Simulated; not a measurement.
AlI$_{2}$ (SMILES [I][Al+][I]), charge +1, singlet, geometry from GFN2-xTB (such geometries of metal compounds can be far from the true shape) (all electrons, no relativity).

Input for the program:
Input:
```yaml
crystal:
  periodic: [false, false, false]
  atoms:
    - {symbol: Al, position_ang: [0.00000000, 0.00000000, 0.00000000]}
    - {symbol: I, position_ang: [-0.00000000, -0.00000000, -2.47377043]}
    - {symbol: I, position_ang: [0.00000000, 0.00000000, 2.47377043]}
basis:
  gaussian:
    orbitals: STO-3G
hamiltonian:
  xc: b3lyp
total_charge: 1
```

Question: What does this run give for the number of basis functions, total energy?

Answer: 
```yaml
number_of_basis_functions: 63
total_energy: -13945.0855 Eh
```
